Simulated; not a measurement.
Reactions of C4H8BF (`CC(F)C1BC1`).

Program: an electronic-structure code. Geometries: PBE0-D4/def2-TZVP. ΔE: electronic, gas phase. CCSD(T)/CBS adds triple-zeta CCSD(T) − MP2 to the extrapolated MP2 energy (def2 sets, frozen cores). This one scheme is used for every species, atoms too. No spin–orbit coupling; open shells (•) take unrestricted orbitals. Spin–orbit coupling would lower the free atoms: a little for B, C, F. Bonds to Br are less sure, by a few kJ/mol each and by 10 to 20 or more in all where they break to atoms, as the def2 sets lack core-valence functions. Scalar relativity is left out up to krypton. Each species was taken in one conformer, which may not be the lowest.

(1) Order these by ΔE at CCSD(T)/CBS, lowest first. (Best estimate.)
A. `C[C@@H](F)[C@@H]1BC1` + `[SiH3]S` → `S[SiH2]C1BC1` + `CCF`
B. `C[C@@H](F)[C@@H]1BC1` → `CC1BC1` + `[CH]F`
C. `C[C@@H](F)[C@@H]1BC1` → B• + 4 C• + F• + 8 H•
D. `C[C@@H](F)[C@@H]1BC1` → `C=C(C)B(C)F`
E. `C[C@@H](F)[C@@H]1BC1` → `C=CB(F)CC`
F. `C[C@@H](F)[C@@H]1BC1` → `CC(C)=CBF`
G. `C[C@@H](F)[C@@H]1BC1` + HBr → `BrC1BC1` + `CCF`

Largest T1 diagnostic: 0.018, for `[CH]F`.

Answers

(1) D (-318.5 kJ/mol), E (-300.7 kJ/mol), F (-288.4 kJ/mol), A (-49.6 kJ/mol), G (+32.2 kJ/mol), B (+394.5 kJ/mol), C (+5543.8 kJ/mol).

Wall times of runs on species here (2 to 14 atoms): PBE0-D4/def2-TZVP vibrational analysis (7 runs), 3.5 s to 4.3 min each; PBE0-D4/def2-TZVP relaxation (11 runs), 2.5 s to 2.5 min each. They ran on 2 to 4 threads of various AMD EPYC, Arm Neoverse and Intel Xeon processors (where recorded). Some hosts were shared with other jobs. The program was a development build.
